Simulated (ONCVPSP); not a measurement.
## Cutoff test, cobalt (Co), ONCV

```json
{
 "Element": "Co (Z = 27)",
 "Generator": "ONCVPSP 4.0.1",
 "Type": "optimised norm-conserving Vanderbilt (ONCV)",
 "Functional": "PW91",
 "Relativity": "scalar-relativistic",
 "Frozen core": "[Ar]",
 "Valence charge": "9",
 "Reference configuration": "3d7 4s2",
 "Partial waves": "4s: rc 2.10 bohr, ncon 5, nbas 8, qcut 2.7 1/bohr, 3 projectors, debl 3 Ha; p scattering state at 0.32 Ha: rc 1.80 bohr, ncon 3, nbas 6, qcut 5.2 1/bohr, 2 projectors, debl 2.5 Ha; 3d: rc 0.95 bohr, ncon 4, nbas 8, qcut 19.2 1/bohr, 2 projectors, debl 2.5 Ha",
 "Local potential": "polynomial inside 0.60 bohr (lpopt 3, dvloc0 0 Ha)",
 "Core correction": "Teter function, fcfact 2, rcfact 1.1"
}
```

For each optimised wave give the share of its norm inside rc, the residual kinetic energy above qcut (Ha) and the cutoffs (Ha) for errors of 10, 1, 0.1 and 0.01 mHa per electron.

| wave | norm inside rc | residual KE | 10 mHa | 1 mHa | 0.1 mHa | 0.01 mHa |
| --- | --- | --- | --- | --- | --- | --- |
| 4s | 0.262 | 3.7e-03 | 2.8 | 5.8 | 20.3 | 27.2 |
| s projector 2 | 0.137 | 2.6e-01 | 11.1 | 32.2 | 49.3 | 55.3 |
| s projector 3 | 0.142 | 7.2e-01 | 47.1 | 62.2 | 69.5 | 75.7 |
| p projector 1 | 0.059 | 8.7e-05 | 1.1 | 4.1 | 13.5 | 46.2 |
| p projector 2 | 0.130 | 1.7e-02 | 15.0 | 45.5 | 75.0 | not reached |
| 3d | 0.526 | 2.3e-07 | 95.8 | 118.7 | 137.9 | 153.1 |
| d projector 2 | 0.060 | 1.2e-08 | 82.8 | 109.5 | 131.4 | 149.2 |

The occupied waves need 119 Ha and 138 Ha for 1 and 0.1 mHa. Note: ghosts flagged at negative energy: p at -1992.8 eV, p at -21.4 eV; GHOST(+) flagged for s at 18.9 eV. A true bound ghost makes a file unfit for plane-wave use. 1 of 4 tests not solved or not reliable.

Run time: the ONCVPSP run behind this took 4.8 s on one thread (processor not recorded).
